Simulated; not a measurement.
Reactions of BFH4OSSi, SMILES `O[SiH2]SBF`.

Gas-phase electronic energies from the program, PBE0-D4/def2-TZVP geometries. CBS: MP2 limit from def2 TZ/QZ plus the TZ coupled-cluster correction, frozen cores. This one scheme is used for every species. For Ge, Se outer-core shells are correlated without core-valence functions, which leaves a few kJ/mol of doubt a bond. Scalar relativity is left out up to krypton. Each species was taken in one conformer, which may not be the lowest.

Question: Order these by ΔE at CCSD(T)/CBS, lowest first. (Best estimate.)
A. `O[SiH2]SBF` + `[NH2][GeH2][OH]` → `O[SiH2][NH][GeH2][OH]` + `FBS`
B. `O[SiH2]SBF` + `S[SiH2]Cl` → `O[SiH2]S[SiH2]Cl` + `FBS`
C. `O[SiH2]SBF` + H₂Se → `FB[SeH]` + `O[SiH2]S`
D. `O[SiH2]SBF` + `O[SiH](Cl)Cl` → `O[SiH2]O[SiH](Cl)Cl` + `FBS`
E. `O[SiH2]SBF` + `C[Si](O)(O)O` → `O[SiH2]C[Si](O)(O)O` + `FBS`
F. `O[SiH2]SBF` + `COCS` → `FBOCS` + `CS[SiH2]O`

Answer: F (-96.4 kJ/mol), D (-65.3 kJ/mol), A (-23.6 kJ/mol), B (-12.6 kJ/mol), C (+2.7 kJ/mol), E (+40.6 kJ/mol).

Largest T1 diagnostic: 0.014, for `FBS`.

Wall-clock times of runs on species here: PBE0-D4/def2-TZVP vibrational analysis (9 runs), 4.5 s to 5.4 min each. They ran on 2 to 4 threads of various AMD EPYC, Arm Neoverse and Intel Xeon processors (where recorded). Some shared hosts; development build.
